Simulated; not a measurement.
All-electron atom: Bk X in [Rn] 5f1 6d1 (not the ground configuration).

Method: scalar-relativistic Kohn-Sham, PBE, spin-polarised, spherical densities, point nucleus; open shells are filled with parallel spins first (spin-orbit coupling, left out, can overturn this in heavy ions); computed with a radial shooting solver on a logarithmic mesh with Libxc functionals.

Energy parts (hartree):
total: -32055.7878
kinetic: 38729.1297
electron-nucleus: -81575.4104
Hartree: 11303.8860
exchange-correlation: -513.3930

Orbitals (lengths in bohr, moments of r in powers of bohr):
| orbital | occ. | eigenvalue (hartree) | <1/r> | <r^4> |
|---|---|---|---|---|
| 1s down | 1 | -4870.532 | 136.1 | 1.460e-07 |
| 1s up | 1 | -4870.532 | 136.1 | 1.460e-07 |
| 2s up | 1 | -934.4660 | 32.08 | 0.00001948 |
| 2s down | 1 | -934.4637 | 32.08 | 0.00001948 |
| 2p up | 3 | -760.8408 | 25.86 | 0.00001888 |
| 2p down | 3 | -760.8388 | 25.86 | 0.00001888 |
| 3s up | 1 | -244.4986 | 11.75 | 0.0006856 |
| 3s down | 1 | -244.4909 | 11.75 | 0.0006856 |
| 3p up | 3 | -196.9535 | 10.02 | 0.0008569 |
| 3p down | 3 | -196.9453 | 10.02 | 0.0008569 |
| 3d up | 5 | -159.3337 | 9.235 | 0.0006667 |
| 3d down | 5 | -159.3265 | 9.235 | 0.0006666 |
| 4s up | 1 | -68.66332 | 5.144 | 0.01345 |
| 4s down | 1 | -68.65734 | 5.144 | 0.01345 |
| 4p up | 3 | -53.17185 | 4.451 | 0.01927 |
| 4p down | 3 | -53.16671 | 4.451 | 0.01926 |
| 4d up | 5 | -38.85264 | 4.020 | 0.02378 |
| 4d down | 5 | -38.84668 | 4.020 | 0.02376 |
| 4f up | 7 | -24.12092 | 3.684 | 0.02493 |
| 4f down | 7 | -24.11236 | 3.684 | 0.02491 |
| 5s up | 1 | -20.14290 | 2.376 | 0.2189 |
| 5s down | 1 | -20.11578 | 2.378 | 0.2185 |
| 5p up | 3 | -15.16215 | 2.044 | 0.3553 |
| 5p down | 3 | -15.12964 | 2.045 | 0.3546 |
| 5d up | 5 | -10.21531 | 1.746 | 0.6256 |
| 5d down | 5 | -10.17880 | 1.747 | 0.6238 |
| 6s up | 1 | -6.99055 | 1.130 | 3.371 |
| 6s down | 1 | -6.94571 | 1.131 | 3.361 |
| 5f up | 1 | -5.48172 | 1.359 | 1.689 |
| 6p up | 3 | -5.47312 | 0.9589 | 6.010 |
| 5f down | 0 | -5.44035 | 1.361 | 1.680 |
| 6p down | 3 | -5.42513 | 0.9597 | 6.015 |
| 6d up | 1 | -3.92529 | 0.7854 | 12.95 |
| 6d down | 0 | -3.87791 | 0.7839 | 13.08 |
| 7s up | 0 | -3.35201 | 0.6059 | 36.90 |
| 7s down | 0 | -3.31664 | 0.6036 | 37.09 |
| 7p up | 0 | -2.79382 | 0.5266 | 62.63 |
| 7p down | 0 | -2.76128 | 0.5265 | 62.75 |
| 6f up | 0 | -2.53315 | 0.5912 | 41.99 |
| 6f down | 0 | -2.49534 | 0.5877 | 42.55 |

The highest occupied level is 6d up at -106.81 eV. The configuration is held as typed, so some empty levels lie below it. Summed over all electrons, <r^2> = 34.37 bohr^2, which gives a Langevin (diamagnetic) susceptibility term of -27.2 x 10^-6 cm^3/mol.

The run behind this took 0.4 s of wall time on one thread (processor not recorded).
